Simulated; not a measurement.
The erbium ion Er4+, configuration [Xe] 4f10 (the NIST ground configuration).

Method: scalar-relativistic Kohn-Sham, SCAN, spin-polarised, spherical densities, finite nucleus; open shells are filled with parallel spins first (spin-orbit coupling, left out, can overturn this in heavy ions); meta-GGA in the generalised Kohn-Sham scheme; Fermi nuclear charge, rms radius 5.2516 fm; computed with a radial shooting solver on a logarithmic mesh with Libxc functionals.

Energy parts (hartree):
| part | energy |
|---|---|
| total | -13083.8499 |
| kinetic | 14183.8821 |
| electron-nucleus | -31981.4003 |
| Hartree | 4990.7068 |
| exchange-correlation | -277.0385 |

Orbitals (lengths in bohr, moments of r in powers of bohr):
orbital,occ.,eigenvalue (hartree),<r^2>
1s down,1,-2112.964,0.0005680
1s up,1,-2112.964,0.0005680
2s up,1,-357.5385,0.008829
2s down,1,-357.5348,0.008828
2p up,3,-316.3127,0.007188
2p down,3,-316.3100,0.007188
3s up,1,-82.15547,0.05792
3s down,1,-82.07307,0.05784
3p up,3,-69.52966,0.05840
3p down,3,-69.44422,0.05830
3d up,5,-53.71267,0.04886
3d down,5,-53.64327,0.04875
4s up,1,-18.09157,0.2896
4s down,1,-17.91473,0.2902
4p up,3,-13.90558,0.3274
4p down,3,-13.73132,0.3284
4d up,5,-8.28407,0.3883
4d down,5,-8.10992,0.3910
5s up,1,-3.71371,1.611
5s down,1,-3.67327,1.647
5p up,3,-2.66816,2.124
5p down,3,-2.63561,2.162
4f up,7,-2.13762,0.6540
4f down,3,-1.96950,0.6904

The highest occupied level is 4f down at -53.593 eV. The spin density at the nucleus is 1.69 e/bohr^3 (1s 0.02, 2s -1.57, 3s -19.76, 4s 8.52, 5s 14.49). Spin moment in Bohr magnetons: 4. The electron density at the nucleus is 9.194e+05 e/bohr^3 (large components only). Summed over all electrons, <r^2> = 30.23 bohr^2, which gives a Langevin (diamagnetic) susceptibility term of -23.9 x 10^-6 cm^3/mol.

The run behind this needed 0.31 s of wall time on one thread (processor not recorded).
